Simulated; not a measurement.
Consider the formal exchange of groups at the Sn–Ge bond: `[F][SnH2][GeH3]` + `FCc1ccccc1` → `F[CH2][SnH2][F]` + `[GeH3][c]1ccccc1`.

Calculated with an electronic-structure code (gas phase, PBE0-D4/def2-TZVP geometries, no zero-point term in ΔE). CCSD(T)/CBS adds triple-zeta CCSD(T) − MP2 to the extrapolated MP2 energy (def2 sets, frozen cores). DFT in def2-TZVPP. def2 core potentials past Kr. For Ge, Sn outer-core shells are correlated without core-valence functions, which leaves a few kJ/mol of doubt a bond. Scalar relativity is left out up to krypton. One conformer a species, not always the lowest.

`[F][SnH2][GeH3]`:

Cartesian coordinates in Å:
```
F -0.888 -2.324 0.170
Sn 0.270 -1.020 -0.664
Ge -0.187 1.184 0.629
H 1.834 -1.678 -0.473
H -0.212 -1.030 -2.302
H -1.662 1.575 0.474
H 0.697 2.303 0.054
H 0.147 0.989 2.113
```

`FCc1ccccc1`:

```xyz
15

F    -0.959    2.806   -0.476
C    -0.716    1.989    0.607
C    -0.230    0.636    0.186
C     0.043   -0.319    1.161
C     0.496   -1.577    0.804
C     0.682   -1.895   -0.535
C     0.411   -0.947   -1.508
C    -0.043    0.315   -1.151
H     0.027    2.488    1.238
H    -1.649    1.905    1.175
H    -0.102   -0.077    2.210
H     0.705   -2.313    1.572
H     1.036   -2.880   -0.816
H     0.554   -1.188   -2.555
H    -0.255    1.057   -1.910
```

`F[CH2][SnH2][F]`:

Cartesian coordinates in Å:
```
F 0.937 1.588 1.017
C 0.870 0.235 0.723
Sn -0.779 -0.122 -0.629
F -0.679 -2.029 -0.913
H 1.811 -0.073 0.263
H 0.727 -0.321 1.652
H -2.313 0.149 0.059
H -0.574 0.572 -2.171
```

`[GeH3][c]1ccccc1`:

Cartesian coordinates in Å:
```
Ge -0.766 -2.396 0.081
C -0.166 -0.547 0.009
C -0.824 0.383 -0.793
C -0.411 1.707 -0.829
C 0.669 2.119 -0.063
C 1.334 1.203 0.738
C 0.919 -0.120 0.772
H 0.432 -3.315 0.372
H -1.406 -2.782 -1.263
H -1.811 -2.590 1.194
H -1.667 0.076 -1.404
H -0.932 2.419 -1.460
H 0.994 3.153 -0.091
H 2.182 1.518 1.337
H 1.454 -0.827 1.400
```

Question: Is it downhill or uphill in electronic energy at CCSD(T)/CBS, and by how much? (Estimate.)

Answer: the program gave: Uphill: ΔE = +67.9 kJ/mol.

Question: What do these levels give: LDA (SPW92), r2SCAN-D4, r2SCANh-D4, CAM-B3LYP-D4, ωB97X-V, r2SCAN, PBE0, CAM-B3LYP, RPA@PBE/def2-TZVPP, CCSD/def2-SVP, SCS-MP2/def2-QZVPP, CCSD/CBS(def2)? (An estimate is asked.)

Answer: Computed: LDA (SPW92) 88.0, r2SCAN-D4 77.4, r2SCANh-D4 78.9, CAM-B3LYP-D4 75.3, ωB97X-V 73.0, r2SCAN 77.9, PBE0 80.9, CAM-B3LYP 77.1, RPA@PBE/def2-TZVPP 58.1, CCSD/def2-SVP 86.6, SCS-MP2/def2-QZVPP 62.7, CCSD/CBS(def2) 70.7 kJ/mol.

Largest T1 diagnostic among the species: 0.013.

At CCSD(T), def2-SVP lies +17.5 kJ/mol from the extrapolated value and def2-TZVPP −3.8 kJ/mol. From PBE to PBE0 (25 % exact exchange), in def2-TZVPP and without D4, ΔE moves by +3.4 kJ/mol.

Wall-clock times of runs on species here (8 to 15 atoms): r2SCAN-D4/def2-TZVPP single point (4 runs), 1.6 to 14 s each on 2 to 4 threads, plus one NVIDIA H100 GPU for one of the runs; r2SCANh-D4/def2-TZVPP single point (4 runs), 1.8 to 15 s each on 2 to 4 threads, plus one NVIDIA H100 GPU for one of the runs; MP2/def2-QZVPP single point (4 runs), 7 s to 2.1 min each on 2 to 4 threads, plus one NVIDIA H100 GPU for one of the runs; PBE0-D4/def2-TZVP vibrational analysis (4 runs), 45 s to 10 min each on 2 to 4 threads, plus one NVIDIA H100 GPU for one of the runs. They ran on various AMD EPYC, Arm Neoverse and Intel Xeon processors. The hosts and some GPUs were shared, and the program was a development build.
